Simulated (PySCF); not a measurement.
# Fr⁸²⁺ (francium, charge +82) across methods

[He] 2s2 2p1, 2P determinant. All numbers are calculated (PySCF 2.14, the spin-free X2C one-electron Hamiltonian (Gaussian nucleus), in an uncontracted even-tempered set (18 s from 66 bohr⁻², ratio 2.2; 13 p from 86 bohr⁻², ratio 2.2; 5 d from 320 bohr⁻², ratio 2.4; 5 f from 480 bohr⁻², ratio 2.4; 4 g from 710 bohr⁻², ratio 2.4)).

```csv
method,E (hartree),mean ε 2s α (eV),mean ε 2s β (eV),mean ε 2p α (eV),Σ⟨r²⟩ (bohr²),⟨S²⟩
BLYP,-11494.01,-27769.9,-27725.9,-25204.5,0.01249,0.750
r2SCAN,-11492.18,-27783.0,-27734.0,-25224.5,0.01249,0.750
PW91,-11493.56,-27769.3,-27725.8,-25203.8,0.01249,0.750
UHF,-11490.75092,-27956.7,-27876.7,-25402.7,0.01249,0.750
PBE,-11493.12,-27767.3,-27724.0,-25201.4,0.01249,0.750
LDA,-11480.66,-27747.3,-27701.6,-25182.7,0.01250,0.750
PBE0,-11492.56,-27814.9,-27762.6,-25251.9,0.01249,0.750
```

Spin-orbit coupling, absent here, splits the open shell strongly.
